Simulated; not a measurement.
One change: `CSC(=N)BO` becomes `CSC(=N)N`.

PBE0-D4/def2-TZVP geometries, multiplicity 1. Each molecule was computed in one conformer, which needn't be the lowest.

| property | `CSC(=N)BO` |
| --- | --- |
| HOMO–LUMO gap (ωB97M-V/def2-TZVPP) / eV | 9.51 |
| HOMO–LUMO gap (B3LYP/def2-TZVPP) / eV | 4.86 |
| HOMO energy (PBE0/def2-TZVPP) / eV | -7.05 |
| HOMO energy (B3LYP/def2-TZVPP) / eV | -6.84 |
| size of the dipole moment (PBE/def2-TZVPP) / D | 2.22 |
| LUMO energy (ωB97M-V/def2-TZVPP) / eV | 0.33 |

Task: What does the change do to each property? (Estimate.)

Result: The calculation gave: 
```csv
property,`CSC(=N)N`,shift
HOMO–LUMO gap (ωB97M-V/def2-TZVPP) / eV,10.92,1.41
HOMO–LUMO gap (B3LYP/def2-TZVPP) / eV,6.53,1.67
HOMO energy (PBE0/def2-TZVPP) / eV,-6.69,0.36
HOMO energy (B3LYP/def2-TZVPP) / eV,-6.47,0.37
size of the dipole moment (PBE/def2-TZVPP) / D,3.19,0.97
LUMO energy (ωB97M-V/def2-TZVPP) / eV,2.04,1.71
```

With PBE0 the HOMO rises by 0.36 eV and the LUMO rises by 2.12 eV, so the gap widens by about 1.76 eV. PBE moves the HOMO by 0.45 eV and ωB97M-V by 0.29 eV. Dipoles are sizes alone; their direction can turn.

B3LYP here is the variant with VWN-RPA as its local correlation; programs differ in this.

Positive LUMOs are unbound, so they and the gaps depend on the basis.

Wall-clock times of runs on species here (11 to 12 atoms): PBE0-D4/def2-TZVPP single point (2 runs), 2.6 to 3.2 s each; B97M-V/def2-TZVPP single point, 8 s; PBE0-D4/def2-TZVP relaxation (2 runs), 29 to 33 s each; PBE0-D4/def2-TZVP vibrational analysis, 3.8 min. They ran on 4 threads of Arm Neoverse V1 or Intel Xeon Platinum 8375C. The hosts were shared with other jobs. The program was a development build.
